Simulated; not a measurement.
Program: an electronic-structure code.

Input file:

```yaml
crystal:
  periodic: [false, false, false]
  atoms:
    - { symbol: Zr, position_ang: [0.000625, 0.0, 0.000511] }
    - { symbol: Cl, position_ang: [9.3e-05, 0.0, 2.335403] }
    - { symbol: Cl, position_ang: [2.202059, 0.0, -0.777648] }
    - { symbol: Cl, position_ang: [-1.100089, 1.906255, -0.777933] }
    - { symbol: Cl, position_ang: [-1.100089, -1.906255, -0.777933] }
basis:
  gaussian: { orbitals: def2-SVP }
hamiltonian:
  xc: pbe
  dispersion: d4
md:
  timestep: 1.0
  n_steps: 25
  ensemble: nve
  temperature: 30000.0
  initial_velocities: maxwell_boltzmann
  seed: 968029
```

Command:

```bash
$ dft run input.yaml --threads 2 --pin off --max-ram 3072MiB --backend cpu --events-out ev --progress --plain --runs-dir out
```

Task: Is this a sound run?

Result: The starting temperature is far beyond what bonds survive. The program accepted the input, but its numbers aren't properties of this system. The run went to its last step.

```
md step     0: t =     0.00 fs  T = 30000.0 K  F+E_penalty+E_count = -51344.40162451 eV  E_kin = 11.633400 eV  conserved = -51332.76822461 eV  (25 SCF iters)
[... lines left out ...]
Total energy: -51340.16994297 eV, -1886.7164457871 hartree
Atom 0 at    -0.118862     0.063589    -0.155859 Å, force     1.193579    -2.931090    -3.281414 eV/Å
Atom 1 at    -0.135773    -0.069480     1.974108 Å, force     0.310984    -0.062089     3.679941 eV/Å
Atom 2 at     3.562173     0.056129    -0.736414 Å, force    -2.044322     0.034172     0.239574 eV/Å
Atom 3 at    -1.490250     1.796306    -0.421746 Å, force    -0.812465     1.339379    -0.457872 eV/Å
Atom 4 at    -1.626705    -1.946585    -0.411678 Å, force     1.352225     1.619629    -0.180229 eV/Å
Dipole moment:    -1.052096     0.266141     0.139397 e Å
```

Time and hardware: the PBE-D4/def2-SVP dynamics run behind this (5 atoms in its input) took 59 s of wall time on 2 threads of Arm Neoverse V2, with a peak memory of 0.15 GiB. The host was shared with other jobs. The program was a development build.
